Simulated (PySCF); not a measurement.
# Solvent effects on NMR parameters

Bonds (- single, = double, # triple, : aromatic): F1-C2, C2-C3, C3:C4, C4:C5, C5:C6, C6-Cl7, C6:O8, O8:C3. C2 carries H9, H10; C4 carries H11; C5 carries H12.

GIAO PBE0/pcSseg-1 in PySCF on one PBE0-D3(BJ)/def2-SVP conformer, non-relativistic, equivalent nuclei averaged. Solvents enter as an IEF-PCM continuum (cyclohexane with ε = 2.0, acetonitrile with ε = 35.7) around the gas-phase geometry. Shifts are referred to CFCl3, TMS computed in the same medium.

In cyclohexane, δ in ppm: F1 -222.1, C3 154.3, C6 147.5, C4 121.6, C5 114.5, C2 76.0, H11 6.80, H12 6.47, H9/H10 5.19. Dipole moment 2.74 D.

(1) How does each δ change in the more polar medium?

(2) Which nuclei move most (in ppm), and what does the model miss?

Results:

(1) 
```tsv
atoms	environment	Δδ, acetonitrile
F1	fluorine on an sp3 carbon	-4.1
C3	substituted aromatic carbon next to the ring oxygen	+1.0
C6	aromatic carbon bearing chlorine	-0.4
C4	aromatic CH	+1.8
C5	aromatic CH	+1.7
C2	sp3 CH2 bonded to F, on an aromatic ring	+1.0
H11	hydrogen on an aromatic CH	+0.25
H12	hydrogen on an aromatic CH	+0.23
H9/H10	hydrogen on an sp3 CH2 bonded to F, on an aromatic ring	+0.17
```

Changes are relative to cyclohexane. The dipole moment becomes 3.18 D in acetonitrile.

(2) F1 (fluorine on an sp3 carbon, -4.1 ppm) in acetonitrile. A continuum only polarises the solute; specific hydrogen bonds, the anisotropy of aromatic solvents and changes of geometry or conformer are outside it.

Cost: of two timed runs behind this (PBE0/pcSseg-1 NMR shielding; inputs of 12 atoms), the shorter needed 28 s of wall time and the longer 30 s, on one thread of Arm Neoverse N1. The hosts were shared with other jobs, which can slow a run.
